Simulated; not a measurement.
A structure relaxed at PBE-D4/def2-SVP, charge 0, singlet:

```xyz
23

Ru   -0.091    1.136   -0.544
C     1.296   -0.429   -1.253
C     0.766   -0.830    0.037
C     1.675   -1.110    1.207
C    -0.671   -0.900    0.131
C    -1.388   -1.260    1.407
C    -1.400   -0.561   -1.076
H     2.376   -0.218   -1.297
H     1.893   -2.199    1.257
H     2.644   -0.588    1.086
H     1.238   -0.811    2.178
H    -1.491   -2.365    1.479
H    -2.410   -0.835    1.417
H    -0.859   -0.914    2.315
H    -2.492   -0.456   -0.978
H     0.893   -0.875   -2.176
H    -1.079   -0.972   -2.047
C    -1.462    2.057    0.416
O    -2.317    2.588    0.998
C    -0.245    2.028   -2.224
O    -0.337    2.514   -3.274
C     1.297    2.192    0.235
O     2.164    2.807    0.704
```

(1) Give its formula, name or SMILES and point group.

(2) Summarise the bond lengths by kind (pairs closer than 1.2 times the sum of covalent radii, bridged metal pairs left out).

## Answers

(1) Ru(dmbd)(CO)3 (C9H10O3Ru). Point group Cs (tolerance 0.1 Å).

(2) 7 × C–Ru 1.91 to 2.22 Å; 5 × C–C 1.44 to 1.51 Å; 3 × C–O 1.16 Å; 10 × C–H 1.10 to 1.11 Å. The metal has 7 neighbours: C 2.21 Å, C 2.22 Å, C 2.22 Å, C 2.21 Å, C 1.91 Å, C 1.91 Å, C 1.91 Å.

In the def2 sets Ru takes a core potential; there is no spin–orbit coupling.

Run time: the PBE-D4/def2-SVP relaxation behind this (23 atoms in its input) took 38 s of wall time on 4 threads of Arm Neoverse V1. Command: `dft run in.yaml --threads 4 --pin off --events-out ev --progress --plain --max-ram 6963MiB`. The host was shared, and the program was a development build.
